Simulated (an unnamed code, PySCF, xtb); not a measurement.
Reaction R1 → P1, each structure at its B3LYP-D3(BJ)/def2-TZVP stationary point, reached from a drawn start; harmonic modes at that level show minima.
R1, ClH6NSi (SMILES N.[SiH3]Cl) (charge 0, multiplicity 1, Z-matrix in Å and degrees):
```
Si
H 1 1.4716
H 1 1.4717 2 114.77
H 1 1.4717 2 114.77 3 -136.15
Cl 1 2.1117 2 103.44 3 111.92
N 1 2.6238 2 76.56 3 -68.08
H 6 1.0141 1 111.19 2 179.97
H 6 1.0141 7 107.71 3 94.60
H 6 1.0141 7 107.72 8 115.93
```
P1, ClH6NSi (SMILES Cl.N[SiH3]) (charge 0, multiplicity 1, Z-matrix in Å and degrees):
```
N
H 1 1.0126
H 1 1.0126 2 108.70
Si 1 1.7541 2 116.64 3 -134.39
H 4 1.4765 1 106.88 2 -174.30
H 4 1.4765 5 111.48 1 -116.45
H 4 1.4840 5 108.99 6 -120.35
H 1 1.8013 2 102.90 3 108.60
Cl 8 1.3296 3 154.54 1 178.17
```

P less R. No zero-point or thermal terms. One arrangement of each flexible species, with no search for the lowest. No counterpoise correction.

The values were computed with the unnamed code (Gaussian basis) for Hartree–Fock, density functionals and correlated methods; PySCF for the D3/D4 terms; xtb for the GFN methods. Each number belongs to the level named beside it.

Question: One of these levels gives 27.9 kJ/mol for the reaction energy. Name it.
A. r2SCAN-D3(BJ)/def2-TZVPPD
B. GFN2-xTB
C. BLYP-D4/def2-TZVPPD

Answer: B, GFN2-xTB. The others give 40.2 (BLYP-D4/def2-TZVPPD), 46.4 (r2SCAN-D3(BJ)/def2-TZVPPD)

The unnamed code is an electronic-structure program.
